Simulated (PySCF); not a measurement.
PySCF input (M06-L/def2-TZVPD):

```python
from pyscf import gto, scf, dft

mol = gto.M(
    atom='''
    C    -0.00057125   -0.00152538    0.99189986
    C     0.00057125    0.00152538   -0.99189986
    H     1.07530683    0.00252215    1.13366731
    H    -0.54232627    0.92793247    1.13415883
    H    -0.53493815   -0.93568192    1.13129715
    H     0.53493815    0.93568192   -1.13129715
    H    -1.07530683   -0.00252215   -1.13366731
    H     0.54232627   -0.92793247   -1.13415883
    ''',
    basis='def2-tzvpd',
    charge=1,
    spin=1,
    verbose=4,
)

mf = dft.UKS(mol, xc='m06l').density_fit(auxbasis='def2-universal-jkfit')
mf.grids.level = 4
mf.conv_tol = 1e-9
mf.max_cycle = 100
mf.max_memory = 1500
mf.kernel()
if not mf.converged:
    mf = mf.newton()
    mf.kernel(mf.make_rdm1())
for _ in range(2):
    mo, _, stable, _ = mf.stability(return_status=True)
    if stable:
        break
    mf.kernel(mf.make_rdm1(mo, mf.mo_occ))
mf.analyze()
```

End of the output:

```
Extra cycle  E= -79.4201367999216  delta_E= -3.13e-13  |g|= 2.22e-07  |ddm|= 7.97e-06
converged SCF energy = -79.4201367999216  <S^2> = 0.75466426  2S+1 = 2.0046588
uhf_internal: lowest eigs of H = [0.25284213 0.34033036 0.34054655]
<class 'pyscf.df.df_jk.DFUKS'> wavefunction is stable in the internal stability analysis
**** SCF Summaries ****
Total Energy =                         -79.420136799921607
Nuclear Repulsion Energy =              38.633529316527252
One-electron Energy =                 -176.759819900506216
Two-electron Energy =                   58.706153784057349
Two-electron Coulomb Energy =           71.421909169518017
DFT Exchange-Correlation Energy =      -12.715755385460669
HOMO-LUMO gap [eV] =                     2.894646494464346
**** MO energy ****
                             alpha | beta                alpha | beta
MO #1   energy= -10.3737366547434  | -10.3671438824139  occ= 1 | 1
MO #2   energy= -10.373732849844   | -10.3671410597539  occ= 1 | 1
MO #3   energy= -0.987350008949683 | -0.936917897231805 occ= 1 | 1
MO #4   energy= -0.891804232275692 | -0.860252944008142 occ= 1 | 1
MO #5   energy= -0.683918703088834 | -0.673766948389938 occ= 1 | 1
MO #6   energy= -0.683918170102579 | -0.673764922633516 occ= 1 | 1
MO #7   energy= -0.633856018037414 | -0.626662303311897 occ= 1 | 1
MO #8   energy= -0.633855211638824 | -0.626660244191004 occ= 1 | 1
MO #9   energy= -0.575360573659573 | -0.468984276166427 occ= 1 | 0
MO #10  energy= -0.301651235680136 | -0.22642292229369  occ= 0 | 0
MO #11  energy= -0.195040846973559 | -0.186343323535109 occ= 0 | 0
MO #12  energy= -0.132441634225523 | -0.126862157781596 occ= 0 | 0
MO #13  energy= -0.121486704648181 | -0.126861607820541 occ= 0 | 0
MO #14  energy= -0.12148646508585  | -0.119443547832077 occ= 0 | 0
MO #15  energy= -0.112839895940966 | -0.113218901150356 occ= 0 | 0
MO #16  energy= -0.112839784667934 | -0.113218041498256 occ= 0 | 0
MO #17  energy= -0.07750554403788  | -0.0585991015505274 occ= 0 | 0
MO #18  energy= -0.0460173234144402 | -0.0477694295356173 occ= 0 | 0
MO #19  energy= -0.0460170631937794 | -0.0477680561844556 occ= 0 | 0
MO #20  energy= -0.0392062360203678 | -0.0364444127029538 occ= 0 | 0
MO #21  energy= -0.039205716064128 | -0.0364434358910688 occ= 0 | 0
MO #22  energy= -0.0381267311791247 | -0.0171164385119832 occ= 0 | 0
MO #23  energy= 0.01481627741127   | 0.0165208427376552 occ= 0 | 0
MO #24  energy= 0.0148163307351167 | 0.0165220300732492 occ= 0 | 0
MO #25  energy= 0.0175785816522903 | 0.0228289683364014 occ= 0 | 0
MO #26  energy= 0.0557985500548383 | 0.0513204466829397 occ= 0 | 0
MO #27  energy= 0.0557992455565582 | 0.0513216609021177 occ= 0 | 0
MO #28  energy= 0.0756456392029975 | 0.0848248268966146 occ= 0 | 0
MO #29  energy= 0.0831969203385047 | 0.0861240275577177 occ= 0 | 0
MO #30  energy= 0.0860358762984457 | 0.086918574053005  occ= 0 | 0
MO #31  energy= 0.086036303547404  | 0.086920664292405  occ= 0 | 0
MO #32  energy= 0.0910181357924047 | 0.0941502517417717 occ= 0 | 0
MO #33  energy= 0.116657061115895  | 0.128795836265883  occ= 0 | 0
MO #34  energy= 0.156388666555369  | 0.158690898420407  occ= 0 | 0
MO #35  energy= 0.156388761535132  | 0.158691069499899  occ= 0 | 0
MO #36  energy= 0.170338196779172  | 0.174823690784352  occ= 0 | 0
MO #37  energy= 0.170339019110577  | 0.174824105238086  occ= 0 | 0
MO #38  energy= 0.175736153063253  | 0.177896224729659  occ= 0 | 0
MO #39  energy= 0.182763736662279  | 0.182724359778457  occ= 0 | 0
MO #40  energy= 0.206001718772043  | 0.214557582221033  occ= 0 | 0
MO #41  energy= 0.214543121990744  | 0.214562074922613  occ= 0 | 0
MO #42  energy= 0.214547196920152  | 0.222141603818262  occ= 0 | 0
MO #43  energy= 0.221728154737363  | 0.224471805484599  occ= 0 | 0
MO #44  energy= 0.221730555712207  | 0.224473104843969  occ= 0 | 0
MO #45  energy= 0.2508587006746    | 0.27235057715722   occ= 0 | 0
MO #46  energy= 0.26964539708676   | 0.274689369774018  occ= 0 | 0
MO #47  energy= 0.269645701813729  | 0.274691278832456  occ= 0 | 0
MO #48  energy= 0.333512265630215  | 0.335269412874997  occ= 0 | 0
MO #49  energy= 0.372776163077552  | 0.372366305604364  occ= 0 | 0
MO #50  energy= 0.372781983665501  | 0.37237408887519   occ= 0 | 0
MO #51  energy= 0.383973919728334  | 0.39301870145078   occ= 0 | 0
MO #52  energy= 0.396030960116234  | 0.395576194160449  occ= 0 | 0
MO #53  energy= 0.396031268027762  | 0.395580226359252  occ= 0 | 0
MO #54  energy= 0.465734677940776  | 0.466719347828174  occ= 0 | 0
MO #55  energy= 0.472563559160507  | 0.470478923125599  occ= 0 | 0
MO #56  energy= 0.500682126045741  | 0.489638640506301  occ= 0 | 0
MO #57  energy= 0.500684576026091  | 0.489639409979738  occ= 0 | 0
MO #58  energy= 0.514850753886471  | 0.509449818357283  occ= 0 | 0
MO #59  energy= 0.514852298688254  | 0.509450041478544  occ= 0 | 0
MO #60  energy= 0.537251375010421  | 0.542971222093765  occ= 0 | 0
MO #61  energy= 0.537252785137597  | 0.553114984778002  occ= 0 | 0
MO #62  energy= 0.546402662356182  | 0.553120403899448  occ= 0 | 0
MO #63  energy= 0.712935436365853  | 0.716722124391154  occ= 0 | 0
MO #64  energy= 0.712938190628939  | 0.71672680329225   occ= 0 | 0
MO #65  energy= 0.75354562584209   | 0.785819179242139  occ= 0 | 0
MO #66  energy= 0.816458287806689  | 0.812683257664747  occ= 0 | 0
MO #67  energy= 0.816459394722881  | 0.812684948455765  occ= 0 | 0
MO #68  energy= 0.842612061356351  | 0.842647285499392  occ= 0 | 0
MO #69  energy= 0.842616790550256  | 0.842652219190961  occ= 0 | 0
MO #70  energy= 0.961063580316758  | 0.995058182442623  occ= 0 | 0
MO #71  energy= 1.29240738849171   | 1.2666659008369    occ= 0 | 0
MO #72  energy= 1.29519689778217   | 1.26946315966143   occ= 0 | 0
MO #73  energy= 1.37613426734881   | 1.38450073423911   occ= 0 | 0
MO #74  energy= 1.39825458680495   | 1.40973117919358   occ= 0 | 0
MO #75  energy= 1.42544956131931   | 1.42664594112206   occ= 0 | 0
MO #76  energy= 1.42546005919942   | 1.42664934976537   occ= 0 | 0
MO #77  energy= 1.45110128701047   | 1.49143258932063   occ= 0 | 0
MO #78  energy= 1.53075258942183   | 1.50611347400928   occ= 0 | 0
MO #79  energy= 1.53075594824331   | 1.50612010007377   occ= 0 | 0
MO #80  energy= 1.54823630585753   | 1.54363424559221   occ= 0 | 0
MO #81  energy= 1.6702647378555    | 1.64957243388725   occ= 0 | 0
MO #82  energy= 1.67028103888797   | 1.64957585493852   occ= 0 | 0
MO #83  energy= 1.7754794273695    | 1.76123160652178   occ= 0 | 0
MO #84  energy= 1.84378933785929   | 1.83052668438557   occ= 0 | 0
MO #85  energy= 1.84380315837621   | 1.83054202294501   occ= 0 | 0
MO #86  energy= 1.99685348867589   | 1.97342596915736   occ= 0 | 0
MO #87  energy= 1.99687608562518   | 1.98123466587885   occ= 0 | 0
MO #88  energy= 1.99929779782471   | 1.98127084288698   occ= 0 | 0
MO #89  energy= 2.04210418086472   | 2.02613625777063   occ= 0 | 0
MO #90  energy= 2.04212841299351   | 2.02616493475242   occ= 0 | 0
MO #91  energy= 2.0479506739122    | 2.02813040554072   occ= 0 | 0
MO #92  energy= 2.26138237787655   | 2.26468130161663   occ= 0 | 0
MO #93  energy= 2.26138921491431   | 2.26468586223254   occ= 0 | 0
MO #94  energy= 2.34860179343856   | 2.34156274813113   occ= 0 | 0
MO #95  energy= 2.34861520448941   | 2.34157826888394   occ= 0 | 0
MO #96  energy= 2.391389434498     | 2.39033498476862   occ= 0 | 0
MO #97  energy= 2.39692206839193   | 2.39039935228904   occ= 0 | 0
MO #98  energy= 2.39693520110062   | 2.43593667133712   occ= 0 | 0
MO #99  energy= 2.46218621145785   | 2.45409646220229   occ= 0 | 0
MO #100 energy= 2.46218893003733   | 2.4541494422013    occ= 0 | 0
MO #101 energy= 2.48219370304942   | 2.51529597354334   occ= 0 | 0
MO #102 energy= 2.61125824525137   | 2.62049672161985   occ= 0 | 0
MO #103 energy= 2.84920905658857   | 2.84938479292563   occ= 0 | 0
MO #104 energy= 2.87879770163904   | 2.88754702117139   occ= 0 | 0
[...]
```

It need not be the lowest isomer of its formula.
